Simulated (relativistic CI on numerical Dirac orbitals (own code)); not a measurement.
## Inner-shell lines of Lv LXXXVI

Computed by Dirac-Coulomb-Breit CI, KLI orbitals optimised for each configuration, model QED, unscaled Slater integrals (own radial code, finite nucleus).

Configuration list (outside the closed core 1s2 2s2 3s2 3p6 3d10): 2p⁶4s²4p, 2p⁵4s²4p4d, 2p⁵4s²4p5s, 2p⁵4s²4p5d, 2p⁶4s4p², 2p⁵4s4p²5s. Levels of other configurations are missing.

The table holds the strongest lines. The upper levels have an inner-shell vacancy. Auger decay, open to those above the ionisation limit, is not computed, and radiative decays to configurations outside the model are missing too. Absolute energies can be off by a few tenths of a per cent, so close lines can change order. LS names give the leading component, which can be well under half, for lower levels too. Brackets number the levels in order of energy.

| λ (Å) | Upper | Lower | A (s⁻¹) | gA (s⁻¹) |
| --- | --- | --- | --- | --- |
| 0.42668 | 2p⁵4s²4p4d ²P1/2 [24] | 2p⁶4s²4p ²P°1/2 [1] | 4.60e+15 | 9.20e+15 |
| 0.426609 | 2p⁵4s²4p4d ²D3/2 [25] | 2p⁶4s²4p ²P°1/2 [1] | 4.53e+15 | 1.81e+16 |
| 0.426567 | 2p⁵4s²4p4d ²D5/2 [46] | 2p⁶4s²4p ²P°3/2 [3] | 3.30e+15 | 1.98e+16 |
| 0.426342 | 2p⁵4s²4p4d ²D5/2 [49] | 2p⁶4s²4p ²P°3/2 [3] | 9.37e+14 | 5.62e+15 |
| 0.426315 | 2p⁵4s²4p4d ²P3/2 [50] | 2p⁶4s²4p ²P°3/2 [3] | 3.67e+15 | 1.47e+16 |
| 0.426274 | 2p⁵4s²4p4d ²S1/2 [51] | 2p⁶4s²4p ²P°3/2 [3] | 3.55e+15 | 7.11e+15 |
| 0.391611 | 2p⁵4s²4p5d ²P1/2 [74] | 2p⁶4s²4p ²P°1/2 [1] | 2.16e+15 | 4.33e+15 |
| 0.391591 | 2p⁵4s²4p5d ²D3/2 [75] | 2p⁶4s²4p ²P°1/2 [1] | 2.13e+15 | 8.54e+15 |
| 0.39141 | 2p⁵4s²4p5d ²D5/2 [127] | 2p⁶4s²4p ²P°3/2 [3] | 1.02e+15 | 6.13e+15 |
| 0.391385 | 2p⁵4s²4p5d ²P3/2 [130] | 2p⁶4s²4p ²P°3/2 [3] | 1.74e+15 | 6.95e+15 |
| 0.391335 | 2p⁵4s²4p5d ²D5/2 [133] | 2p⁶4s²4p ²P°3/2 [3] | 7.08e+14 | 4.25e+15 |
| 0.294977 | 2p⁵4s²4p4d ²D3/2 [156] | 2p⁶4s²4p ²P°1/2 [1] | 3.49e+15 | 1.40e+16 |
| 0.294835 | 2p⁵4s²4p4d ²P1/2 [157] | 2p⁶4s²4p ²P°1/2 [1] | 3.82e+15 | 7.63e+15 |
| 0.294825 | 2p⁵4s²4p4d ⁴D3/2 [164] | 2p⁶4s²4p ²P°3/2 [3] | 1.19e+15 | 4.78e+15 |
| 0.294777 | 2p⁵4s²4p4d ⁴D3/2 [167] | 2p⁶4s²4p ²P°3/2 [3] | 2.63e+15 | 1.05e+16 |
| 0.294752 | 2p⁵4s²4p4d ⁴P1/2 [168] | 2p⁶4s²4p ²P°3/2 [3] | 3.68e+15 | 7.36e+15 |
| 0.294745 | 2p⁵4s²4p4d ²D5/2 [169] | 2p⁶4s²4p ²P°3/2 [3] | 3.61e+15 | 2.17e+16 |
| 0.27704 | 2p⁵4s²4p5d ²D3/2 [185] | 2p⁶4s²4p ²P°1/2 [1] | 1.18e+15 | 4.73e+15 |
| 0.276865 | 2p⁵4s²4p5d ⁴D3/2 [214] | 2p⁶4s²4p ²P°3/2 [3] | 1.17e+15 | 4.68e+15 |
| 0.276846 | 2p⁵4s²4p5d ²D5/2 [216] | 2p⁶4s²4p ²P°3/2 [3] | 1.73e+15 | 1.04e+16 |

The calculation behind this needed 1 s on one thread (processor not recorded).
